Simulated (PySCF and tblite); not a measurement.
Values are calculated unless marked as measured or tabulated.
5 regioisomers of C₅H₅BrOSi:

```json
{"isomer": "A", "SMILES": "[O:1]=[CH:2][C:3]1=[CH:4][SiH2:5][C:6]([Br:7])=[CH:8]1"}
{"isomer": "B", "SMILES": "[O:1]=[CH:2][C:3]1=[C:4]([Br:5])[SiH2:6][CH:7]=[CH:8]1"}
{"isomer": "C", "SMILES": "[O:1]=[CH:2][Si@@H:3]1[CH:4]=[CH:5][C:6]([Br:7])=[CH:8]1"}
{"isomer": "D", "SMILES": "[O:1]=[CH:2][C:3]1=[CH:4][Si@H:5]([Br:6])[CH:7]=[CH:8]1"}
{"isomer": "E", "SMILES": "[O:1]=[CH:2][C:3]1=[CH:4][CH:5]=[CH:6][Si@@H:7]1[Br:8]"}
```

Protocol: conformer search, at most 3 conformers an isomer, GFN2-xTB geometries, energies B3LYP/def2-SVP (IEF-PCM, acetonitrile) (D3(BJ) added where defined), weights at 298.15 K with GFN2-xTB thermal terms. Programs: PySCF with density fitting and tblite.

Equilibrium rotational constants and dipole components of each isomer's leading conformer, in random order:

```csv
set,A (MHz),B (MHz),C (MHz),abs μa,abs μb,abs μc (D)
P,1582,937,649,2.86,4.70,0.76
Q,3604,472,442,0.89,1.27,0.29
R,3389,516,491,1.58,0.01,2.17
S,1411,996,588,0.89,3.81,0.00
T,2034,638,488,0.55,4.55,0.00
```

Problem. Match sets and isomers.

Solution. P is E (C1), Q is C (C1), R is D (C1), S is B (Cs), T is A (Cs).

The whole study took 10 min on 1 thread of Intel Xeon Platinum 8259CL @ 2.50GHz, on a host shared with other jobs (rough), peak memory 1.1 GiB, launched as `OMP_NUM_THREADS=1 python ens_run.py task.json out`.
